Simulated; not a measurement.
Calculated with an electronic-structure code (gas phase, PBE0-D4/def2-TZVP geometries, no zero-point term in ΔE). CCSD(T)/CBS is the MP2 limit (def2-TZVPP, def2-QZVPP) plus CCSD(T) − MP2 in def2-TZVPP, frozen cores. This one scheme is used for every species. DFT in def2-TZVPP.

Reaction (hydrogenolysis of a C–Si bond): `CC(F)[SiH3]` + H₂ → `CCF` + SiH₄

| species | revPBE energy (Eh) |
| --- | --- |
| `CC(F)[SiH3]` | -469.70663 |
| H₂ | -1.17659 |
| `CCF` | -179.07712 |
| SiH₄ | -291.82536 |

(1) Work out ΔE.

Largest T1 diagnostic among the species: 0.011.

Answers

(1) ΔE = (-179.07712) + (-291.82536) − (-469.70663) − (-1.17659) = -0.01926 Eh = -50.6 kJ/mol. CCSD(T)/CBS gives -45.4 kJ/mol.

The D4 term adds +10.2 kJ/mol with B3LYP and +5.6 kJ/mol with PBE0; it sums over pairs of atoms, weighted by their polarisabilities, and B3LYP, whose exchange is more repulsive, gets the larger term. In def2-TZVPP, CCSD(T) changes the Hartree–Fock value by +26.2 kJ/mol (the triples alone add +5.1 kJ/mol) and MP2 changes it by +30.3 kJ/mol. From BLYP to BHLYP (50 % exact exchange), in def2-TZVPP and without D4, ΔE moves by −8.3 kJ/mol.

B3LYP here is the variant with VWN-RPA as its local correlation; programs differ in this.

Wall times of runs on species here (2 to 11 atoms): PBE0-D4/def2-TZVPP single point (4 runs), 0.05 to 4.3 s each; MP2/def2-QZVPP single point (2 runs), 10 to 36 s each. They ran on 2 threads of Arm Neoverse V1 (where recorded). Some hosts were shared with other jobs. The program was a development build.
